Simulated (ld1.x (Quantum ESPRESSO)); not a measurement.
## Scattering properties, ultrasoft potential for chlorine

Cl, ultrasoft, made with ld1.x (Quantum ESPRESSO) 7.5 (PW91, non-relativistic). Core [Ne], reference 3s2 3p4 (charge +1). Waves: 3s (bound): rcut 0.85, rcutus 1.15 bohr; 3s channel at -1.55 Ry: rcut 0.85, rcutus 1.15 bohr; 3p (bound): rcut 1.10, rcutus 1.50 bohr; 3p channel at -0.4 Ry: rcut 1.10, rcutus 1.50 bohr; 3d channel at 0.4 Ry: rcut 1.50, rcutus 1.60 bohr. Local part: all-electron potential smoothed inside 0.90 bohr (lloc = -1). Core correction: none. Augmentation charge: PSQ, radius 0.75 bohr.

The phase is arctan(r·u′/u) with u = r·R(r), unwrapped; energies in Ry, scanned from -4 to 5 Ry. A pole is an energy at which the radial function vanishes at the test radius. The pseudo phase is shifted by a multiple of π to meet the all-electron one at the reference energy, and phase errors are pseudo minus all-electron; the curves can meet again beyond the range given. Levels narrower than the energy grid can be missing from the lists of poles.

| channel | radius (bohr) | reference energy (Ry) | poles, all-electron | poles, pseudo | unbroken range about the reference energy with phases within 0.05 rad | phase error 1 Ry above the reference energy (rad) |
| --- | --- | --- | --- | --- | --- | --- |
| s | 1.75 | -2.35 | 0.10 | 0.10 | the whole range | +0.000 |
| p | 1.75 | -1.43 | 1.37 | 1.37 | the whole range | -0.000 |
| d | 1.75 | 0.40 | 2.72 | 2.96, 4.45 | below 4.1 | +0.008 |

Note: ghost state, extra bound levels that the all-electron valence spectrum of the same l lacks: s at -86.7 eV. A true bound ghost makes a file unfit for plane-wave use.

Phases in the p channel:

| E (Ry) | all-electron | pseudo |
| --- | --- | --- |
| -4.00 | 1.118 | 1.118 |
| -3.52 | 1.039 | 1.039 |
| -3.04 | 0.913 | 0.913 |
| -2.56 | 0.689 | 0.689 |
| -2.08 | 0.256 | 0.256 |
| -1.60 | -0.410 | -0.410 |
| -1.12 | -0.930 | -0.930 |
| -0.64 | -1.204 | -1.204 |
| -0.16 | -1.355 | -1.355 |
| 0.32 | -1.448 | -1.448 |
| 0.80 | -1.513 | -1.513 |
| 1.28 | -1.562 | -1.562 |
| 1.76 | -1.602 | -1.603 |
| 2.24 | -1.637 | -1.637 |
| 2.72 | -1.669 | -1.670 |
| 3.20 | -1.700 | -1.701 |
| 3.68 | -1.732 | -1.734 |
| 4.16 | -1.767 | -1.769 |
| 4.64 | -1.806 | -1.810 |

The calculation behind this took 0.89 s on one thread (processor not recorded).
